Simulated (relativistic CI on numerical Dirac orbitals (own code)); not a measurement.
**Line list: Electric-dipole lines, Fr19+**

Computed by Dirac-Coulomb-Breit CI, orbitals from a KLI potential per configuration, model QED, unscaled Slater integrals (own radial code, finite nucleus).

Configuration list (outside the closed core [Kr] 4d10): 4f¹⁴5s²5p⁶, 4f¹⁴5s²5p⁵5d, 4f¹⁴5s5p⁶5d, 4f¹⁴5s²5p⁵5f, 4f¹⁴5s5p⁶5f, 4f¹⁴5s²5p⁵5g, 4f¹⁴5s²5p⁵6s, 4f¹⁴5s5p⁶5g, 4f¹⁴5s²5p⁵6p, 4f¹³5s²5p⁶5d, 4f¹⁴5s²5p⁵6d, 4f¹⁴5s5p⁶6s, 4f¹⁴5s5p⁶6p, 4f¹⁴5s²5p⁵7s, 4f¹⁴5s²5p⁵6f, 4f¹³5s²5p⁶6s, 4f¹⁴5s²5p⁵7p, 4f¹⁴5p⁶5d², 4f¹⁴5p⁵5d³, 4f¹⁴5p⁵5d²5f, 4f¹⁴5p⁵5d²5g, 4f¹⁴5p⁵5d²6s, 4f¹⁴5p⁶5f², 4f¹⁴5p⁵5d5f², 4f¹⁴5p⁵5f³, 4f¹⁴5p⁵5f²5g, 4f¹⁴5p⁵5f²6s. Double excitations out of closed p, d and f shells are left out; levels of such configurations are missing from the list, as are those of other unlisted configurations, and high levels can miss mixing partners. These lack a partner that the ground configuration has and come out too high: 4f¹⁴5s²5p⁵6p, 4f¹³5s²5p⁶5d, 4f¹⁴5s²5p⁵6d, 4f¹⁴5s²5p⁵7s, 4f¹⁴5s²5p⁵6f.

| λ vac (Å) | Lower | Upper | A (s⁻¹) | E lower (eV) | E upper (eV) |
| --- | --- | --- | --- | --- | --- |
| 89.951 | 4f¹⁴5s²5p⁶ ¹S0 [1] | 4f¹⁴5s²5p⁵5d ¹P°1 [13] | 1.38e+12 | 0.000 | 137.835 |
| 103.99 | 4f¹⁴5s²5p⁵5d ³P°0 [2] | 4f¹⁴5s²5p⁵5f ³D1 [24] | 3.89e+11 | 80.415 | 199.647 |
| 105.95 | 4f¹⁴5s²5p⁵5d ³P°1 [3] | 4f¹⁴5s²5p⁵5f ³D1 [24] | 4.72e+11 | 82.630 | 199.647 |
| 110.04 | 4f¹⁴5s²5p⁵5d ³F°2 [10] | 4f¹⁴5s²5p⁵5f ³G3 [40] | 4.55e+11 | 126.199 | 238.874 |
| 110.22 | 4f¹⁴5s²5p⁵5d ³D°2 [5] | 4f¹⁴5s²5p⁵5f ¹F3 [21] | 3.03e+11 | 85.187 | 197.673 |
| 111.18 | 4f¹⁴5s²5p⁵5d ³F°3 [4] | 4f¹⁴5s²5p⁵5f ³G4 [19] | 4.40e+11 | 84.480 | 196.002 |
| 111.63 | 4f¹⁴5s²5p⁵5d ¹D°2 [7] | 4f¹⁴5s5p⁶5d ³D3 [26] | 3.52e+11 | 91.081 | 202.144 |
| 115.54 | 4f¹⁴5s²5p⁵5d ³P°2 [11] | 4f¹⁴5s²5p⁵5f ³D3 [46] | 4.82e+11 | 133.889 | 241.198 |
| 116.41 | 4f¹⁴5s²5p⁵5d ³F°4 [6] | 4f¹⁴5s²5p⁵5f ³G5 [20] | 4.26e+11 | 89.653 | 196.162 |
| 117.05 | 4f¹⁴5s²5p⁵5d ³F°3 [12] | 4f¹⁴5s²5p⁵5f ³G4 [45] | 4.26e+11 | 135.049 | 240.976 |
| 117.62 | 4f¹⁴5s²5p⁵5d ³D°3 [8] | 4f¹⁴5s²5p⁵5f ³F4 [23] | 3.90e+11 | 94.019 | 199.432 |
| 120.74 | 4f¹⁴5s²5p⁶ ¹S0 [1] | 4f¹⁴5s²5p⁵5d ³D°1 [9] | 3.97e+11 | 0.000 | 102.688 |
| 121.61 | 4f¹⁴5s²5p⁵5f ¹D2 [27] | 4f¹⁴5s5p⁶5f ¹F°3 [89] | 5.54e+11 | 203.640 | 305.590 |
| 122.82 | 4f¹⁴5s²5p⁵5d ³D°1 [9] | 4f¹⁴5s²5p⁵5f ¹D2 [27] | 3.43e+11 | 102.688 | 203.640 |
| 122.92 | 4f¹⁴5s5p⁶5d ³D3 [26] | 4f¹⁴5s5p⁶5f ³F°4 [85] | 3.83e+11 | 202.144 | 303.009 |
| 145.31 | 4f¹⁴5s²5p⁵5f ³G4 [19] | 4f¹⁴5s²5p⁵5g ³H°5 [76] | 2.91e+11 | 196.002 | 281.326 |
| 145.46 | 4f¹⁴5s²5p⁵5f ¹F3 [21] | 4f¹⁴5s²5p⁵5g ¹G°4 [77] | 2.76e+11 | 197.673 | 282.910 |
| 146.84 | 4f¹⁴5s²5p⁵5f ³G5 [20] | 4f¹⁴5s²5p⁵5g ³H°6 [74] | 2.95e+11 | 196.162 | 280.595 |
| 147.28 | 4f¹⁴5s²5p⁵5f ³G4 [45] | 4f¹⁴5s²5p⁵5g ³H°5 [109] | 2.97e+11 | 240.976 | 325.160 |
| 148.17 | 4f¹⁴5s²5p⁵5f ³F4 [23] | 4f¹⁴5s²5p⁵5g ³G°5 [78] | 2.79e+11 | 199.432 | 283.109 |

Terms are leading LS components. Brackets give the number of a level in order of energy, since labels repeat. The list gives strong lines, with weight on those to low levels, without lines whose two gauges differ by over a factor of 2.5, among the lowest 239 of 3287 levels, so that lines to higher ones, which can be the strongest, are missing. Levels whose partners in the same complex of configurations lie outside the list can be far off, and so can their lines. Rates are taken at the computed energies, electric ones in the length gauge.

At this charge energies of transitions that change n are usually good to better than 1 %, and those within a shell (Δn = 0) to a few per cent.

LS names give the leading component of a level, which can be under half, so a name can repeat, a term be missing and a line seem to break the LS rules.

Run time: the run behind this needed 2.4 s of wall time on one thread of AMD EPYC 9R45 (Zen 5). The host was shared with other jobs.
